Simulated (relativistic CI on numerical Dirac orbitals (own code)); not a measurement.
**Energy levels of Ra XXXI**

Calculated at this level of theory: Dirac-Coulomb-Breit CI, separate exchange-only KLI orbitals for each configuration, model QED, unscaled Slater integrals (own radial code, finite nucleus).

CI space (outside the closed core [Ar] 3d10): 4s²4p⁶4d¹⁰4f¹², 4s²4p⁶4d¹⁰4f¹¹5s, 4s²4p⁶4d⁹4f¹³, 4s²4p⁶4d¹⁰4f¹⁰5s², 4s²4p⁶4d¹⁰4f¹¹5p, 4s²4p⁶4d¹⁰4f¹⁰5s5p, 4s²4p⁶4d⁸4f¹⁴, 4s²4p⁵4d¹⁰4f¹³, 4s²4p⁶4d⁹4f¹²5s, 4s²4p⁶4d¹⁰4f¹¹5f, 4s²4p⁶4d¹⁰4f¹¹6s, 4s4p⁶4d¹⁰4f¹³, 4s²4p⁴4d¹⁰4f¹⁴, 4s²4p⁶4d¹⁰4f¹¹6p, 4s²4p⁵4d⁹4f¹⁴, 4p⁶4d¹⁰4f¹⁴. Levels of other configurations are missing.

| No. | Configuration | Term | J | E (cm⁻¹) | % | Next component (%) |
| --- | --- | --- | --- | --- | --- | --- |
| 41 | 4f¹¹(2P°)5s | ³P° | 0 | 1234554 | 82 | 18 ⁵D° |
| 42 | 4f¹¹(2D°)5s | ¹D° | 2 | 1236429 | 27 | 24 ³D° |
| 43 | 4f¹¹(2K°)5s | ³K° | 6 | 1238639 | 37 | 31 ³I° |
| 44 | 4f¹¹(2P°)5s | ³P° | 1 | 1238896 | 53 | 24 ¹P° |
| 45 | 4f¹¹(2I°)5s | ³I° | 7 | 1239955 | 54 | 28 ¹K° |
| 46 | 4f¹¹(2H°)5s | ³H° | 6 | 1242081 | 30 | 28 ³I° |
| 47 | 4f¹¹(2H°)5s | ³H° | 5 | 1243284 | 32 | 25 ¹H° |
| 48 | 4f¹¹(4D°)5s | ⁵D° | 4 | 1248747 | 67 | 13 ³G° |
| 49 | 4f¹¹(4G°)5s | ⁵G° | 2 | 1248990 | 36 | 24 ³F° |
| 50 | 4f¹¹(2L°)5s | ³L° | 9 | 1250740 | 100 |  |
| 51 | 4f¹¹(2D°)5s | ³D° | 1 | 1251520 | 46 | 19 ⁵F° |
| 52 | 4f¹¹(4D°)5s | ³D° | 2 | 1251934 | 25 | 19 ⁵F° |
| 53 | 4f¹¹(2H°)5s | ³H° | 6 | 1252365 | 33 | 25 ¹I° |
| 54 | 4f¹¹(2I°)5s | ³I° | 5 | 1254167 | 51 | 19 ³G° |
| 55 | 4f¹¹(4I°)5s | ⁵I° | 4 | 1255338 | 39 | 27 ³G° |
| 56 | 4f¹¹(4G°)5s | ³G° | 3 | 1256331 | 27 | 16 ⁵G° |
| 57 | 4f¹¹(2L°)5s | ³L° | 8 | 1257072 | 53 | 46 ¹L° |
| 58 | 4f¹¹(4I°)5s | ³I° | 5 | 1259462 | 42 | 27 ³G° |
| 59 | 4f¹¹(4D°)5s | ³D° | 3 | 1262581 | 61 | 12 ³G° |
| 60 | 4f¹¹(4G°)5s | ⁵G° | 3 | 1279375 | 33 | 32 ³G° |
| 61 | 4f¹¹(2H°)5s | ³H° | 4 | 1283318 | 62 | 24 ³G° |
| 62 | 4f¹¹(2G°)5s | ³G° | 4 | 1285021 | 35 | 26 ¹G° |
| 63 | 4f¹¹(2H°)5s | ³H° | 5 | 1285898 | 42 | 34 ¹H° |
| 64 | 4f¹¹(2D°)5s | ³D° | 2 | 1286638 | 32 | 24 ¹D° |
| 65 | 4f¹¹(4G°)5s | ³G° | 3 | 1290045 | 39 | 24 ³F° |
| 66 | 4f¹¹(4D°)5s | ⁵D° | 1 | 1292738 | 26 | 23 ³D° |
| 67 | 4f¹¹(2P°)5s | ³P° | 2 | 1293493 | 29 | 23 ³F° |
| 68 | 4f¹¹(2I°)5s | ³I° | 7 | 1295421 | 46 | 27 ³K° |
| 69 | 4f¹¹(2K°)5s | ³K° | 6 | 1296807 | 40 | 29 ¹I° |
| 70 | 4f¹¹(2L°)5s | ³L° | 7 | 1314294 | 81 | 13 ¹K° |
| 71 | 4f¹¹(2D°)5s | ³D° | 2 | 1316988 | 29 | 25 ⁵D° |
| 72 | 4f¹¹(2L°)5s | ¹L° | 8 | 1317698 | 49 | 37 ³L° |
| 73 | 4f¹¹(2D°)5s | ³D° | 1 | 1318080 | 39 | 27 ¹P° |
| 74 | 4f¹¹(4D°)5s | ⁵D° | 0 | 1318669 | 82 | 18 ³P° |
| 75 | 4f¹¹(2D°)5s | ³D° | 3 | 1323190 | 41 | 24 ⁵D° |
| 76 | 4f¹¹(2F°)5s | ³F° | 4 | 1325493 | 47 | 19 ³G° |
| 77 | 4f¹¹(2G°)5s | ³G° | 3 | 1327770 | 75 | 6 ³F° |
| 78 | 4f¹¹(4D°)5s | ³D° | 2 | 1328023 | 46 | 15 ⁵G° |
| 79 | 4f¹¹(2H°)5s | ³H° | 4 | 1328069 | 44 | 19 ³G° |
| 80 | 4f¹¹(2H°)5s | ³H° | 6 | 1329571 | 49 | 28 ¹I° |
| 81 | 4f¹¹(2H°)5s | ³H° | 5 | 1330388 | 27 | 27 ³I° |
| 82 | 4f¹¹(4D°)5s | ³D° | 1 | 1331215 | 62 | 22 ⁵D° |
| 83 | 4f¹¹(2H°)5s | ¹H° | 5 | 1332392 | 36 | 30 ³I° |
| 84 | 4f¹¹(2G°)5s | ³G° | 4 | 1334251 | 44 | 28 ³F° |
| 85 | 4f¹¹(2F°)5s | ³F° | 3 | 1335556 | 33 | 30 ¹F° |
| 86 | 4f¹¹(2F°)5s | ³F° | 2 | 1376045 | 72 | 13 ³D° |
| 87 | 4f¹¹(2G°)5s | ³G° | 5 | 1376762 | 79 | 10 ¹H° |
| 88 | 4f¹¹(2F°)5s | ³F° | 3 | 1379441 | 43 | 35 ¹F° |
| 89 | 4f¹¹(2G°)5s | ¹G° | 4 | 1382147 | 54 | 30 ³G° |
| 90 | 4f¹¹(2D°)5s | ³D° | 1 | 1385511 | 73 | 9 ¹P° |
| 91 | 4f¹¹(2D°)5s | ³D° | 2 | 1387865 | 38 | 32 ¹D° |
| 92 | 4f¹¹(2F°)5s | ³F° | 2 | 1438712 | 82 | 7 ⁵G° |
| 93 | 4f¹¹(2F°)5s | ³F° | 3 | 1442261 | 57 | 26 ¹F° |
| 94 | 4f¹¹(2F°)5s | ³F° | 4 | 1457785 | 89 | 4 ¹G° |
| 95 | 4f¹¹(2F°)5s | ¹F° | 3 | 1465035 | 66 | 25 ³F° |
| 96 | 4f¹¹(4I°)5p | ⁵H | 7 | 1587199 | 53 | 27 ³I |
| 97 | 4f¹¹(4I°)5p | ³K | 8 | 1597405 | 46 | 25 ⁵I |
| 98 | 4f¹¹(2G°)5p | ³F | 4 | 1623902 | 32 | 19 ⁵D |
| 99 | 4f¹¹(4F°)5p | ³G | 5 | 1630206 | 29 | 19 ³H |
| 100 | 4f¹¹(2H°)5p | ³G | 5 | 1632789 | 39 | 19 ³H |
| 101 | 4f¹¹(2H°)5p | ³H | 6 | 1639831 | 29 | 24 ³I |
| 102 | 4f¹¹(2P°)5p | ³P | 1 | 1646436 | 27 | 24 ³D |
| 103 | 4f¹¹(2D°)5p | ³F | 2 | 1649224 | 25 | 20 ³D |
| 104 | 4f¹¹(4I°)5p | ⁵H | 6 | 1654640 | 41 | 26 ⁵I |
| 105 | 4f¹¹(4I°)5p | ⁵K | 7 | 1658252 | 39 | 29 ³K |
| 106 | 4f¹¹(2D°)5p | ³D | 2 | 1677660 | 31 | 28 ³P |
| 107 | 4f¹¹(2D°)5p | ³F | 3 | 1681666 | 32 | 19 ⁵G |
| 108 | 4f¹¹(2H°)5p | ³H | 4 | 1684528 | 26 | 14 ⁵F |
| 109 | 4f¹¹(2H°)5p | ³I | 5 | 1685373 | 24 | 20 ⁵K |
| 110 | 4f¹¹(4F°)5p | ⁵F | 3 | 1691917 | 27 | 24 ³D |

Energies count from the lowest computed level; ° marks odd parity. Percentages are summed over parent terms; the parents shown are those of the largest component, closed shells are left out there.

The mean weight of the leading LS term, summed over parents, in these 70 levels is 46 %, and that of the leading jj configuration (from the same eigenvectors) 82 %, so jj coupling describes them better and the LS labels are nominal.

At this charge energies of transitions that change n are usually good to better than 1 %, and those within a shell (Δn = 0) to a few per cent. Terms inside the open d or f shell come out 10 to 20 % too wide with unscaled integrals.

LS names give the leading component of a level, which can be under half, so a name can repeat, a term be missing and a line seem to break the LS rules.

Time and hardware: the run behind this needed 3.1 s (wall time) on one thread (processor not recorded).
